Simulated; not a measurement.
The neodymium ion Nd+, 59 electrons, occupied as [Xe] 4f4 6s1.

All-electron calculation, non-relativistic Kohn-Sham, BLYP, spin-unpolarised, spherical densities, point nucleus; relativity is left out, which matters for an element this heavy. Program: a radial shooting solver on a logarithmic mesh with Libxc functionals.

Energy parts (eV):
| part | energy |
|---|---|
| total | -252709.20 |
| kinetic | 252638.64 |
| electron-nucleus | -598611.40 |
| Hartree | 99112.81 |
| exchange-correlation | -5849.25 |

Orbitals (lengths in bohr, moments of r in powers of bohr; r(90%) holds 90 % of the orbital's charge):
orbital  occ.  eigenvalue (eV)      <r^2>      <r^4>  r(90%)      <r>
1s          2        -41130.09  0.0008557  1.849e-06  0.0450  0.02530
2s          2        -6449.777    0.01371  0.0003174   0.166   0.1081
2p          6        -6113.703    0.01023  0.0002037   0.149  0.09180
3s          2        -1399.058    0.09039    0.01226   0.412   0.2816
3p          6        -1252.225    0.08517    0.01138   0.405   0.2714
3d         10        -978.5994    0.06909   0.008508   0.378   0.2425
4s          2        -278.3617     0.4615     0.3097   0.918   0.6398
4p          6        -222.7479     0.4920     0.3621   0.956   0.6580
4d         10        -124.7095     0.5784     0.5456    1.06   0.7062
5s          2         -41.8040      2.725      11.04    2.24    1.556
5p          6         -27.1774      3.529      19.39    2.59    1.763
4f          4         -10.2438      1.423      6.356    1.79    1.028
6s          1          -7.7846      19.72      575.3    6.06    4.193

The highest occupied level is 6s at -7.785 eV. Virial ratio -V/T = 2.00028.

Timing: the run behind this took 0.16 s of wall time on one thread (processor not recorded).
